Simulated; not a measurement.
Species: Np10+. Configuration: [Hg] 5f1 6p2 (the NIST ground configuration).

All-electron calculation, Dirac Kohn-Sham, PBEsol, spin-unpolarised, spherical densities, finite nucleus; open shells are shared between the two j in proportion to 2j + 1; Fermi nuclear charge, rms radius 5.7436 fm. Program: a radial shooting solver on a logarithmic mesh with Libxc functionals.

Energy parts (hartree):
part                       energy
total                 -28828.9579
kinetic                35460.3366
electron-nucleus      -74094.8919
Hartree                10281.1867
exchange-correlation    -475.5892

Orbitals (lengths in bohr, moments of r in powers of bohr):
orbital      occ.  eigenvalue (hartree)   <1/r>      <r^2>       <r^4>
1s1/2           2             -4367.514   124.8  0.0002543   1.855e-07
2s1/2           2             -823.5898   31.64   0.003739  0.00002502
2p1/2           2             -795.5925   31.63   0.002566  0.00001423
2p3/2           4             -647.2537   23.07   0.003730  0.00002736
3s1/2           2             -212.7520   11.50    0.02419   0.0008892
3p1/2           2             -199.8064   11.42    0.02168   0.0007511
3p3/2           4             -165.5327   9.157    0.02779    0.001209
3d3/2           4             -144.7545   9.061    0.02082   0.0007628
3d5/2           6             -137.8377   8.609    0.02244   0.0008736
4s1/2           2             -58.59245   4.936     0.1119     0.01793
4p1/2           2             -52.70207   4.830     0.1113     0.01817
4p3/2           4             -43.70499   4.050     0.1386     0.02797
4d3/2           4             -34.25194   3.873     0.1375     0.02914
4d5/2           6             -32.60077   3.714     0.1461     0.03280
4f5/2           6             -20.17235   3.453     0.1386     0.03414
4f7/2           8             -19.73721   3.394     0.1428     0.03615
5s1/2           2             -17.21983   2.209     0.4733      0.3126
5p1/2           2             -14.89346   2.102     0.5106      0.3696
5p3/2           4             -12.69352   1.817     0.6308      0.5624
5d3/2           4              -9.23146   1.613     0.7719      0.8745
5d5/2           6              -8.89188   1.556     0.8177      0.9799
5f5/2    0.428571              -5.08029   1.187      1.340       2.835
5f7/2    0.571429              -5.02454   1.170      1.373       2.971
6s1/2           2              -6.54315   1.036      1.895       4.878
6p1/2    0.666667              -5.73350  0.9639      2.161       6.385
6p3/2     1.33333              -5.18246  0.8640      2.584       9.072

The highest occupied level is 5f7/2 at -136.72 eV. The density falls to 0.001 e/bohr^3 at r = 2.73 bohr. The electron density at the nucleus is 6.746e+06 e/bohr^3. Summed over all electrons, <r^2> = 27.37 bohr^2, which gives a Langevin (diamagnetic) susceptibility term of -21.7 x 10^-6 cm^3/mol. For comparison, the ionisation energy in NIST's Atomic Spectra Database is 151 eV (theoretical). In exact Kohn-Sham theory the highest level is minus the ionisation energy; the functional's error, spin-orbit coupling or QED terms that a run lacks, the filling of open shells and the uncertainty of a tabulated value can all part the two.

Beside tabulated values, note that spin-unpolarised runs miss the spin-polarisation part of the exchange energy of open shells.

Run time: the calculation behind this needed 0.19 s (wall time) on one thread (processor not recorded).
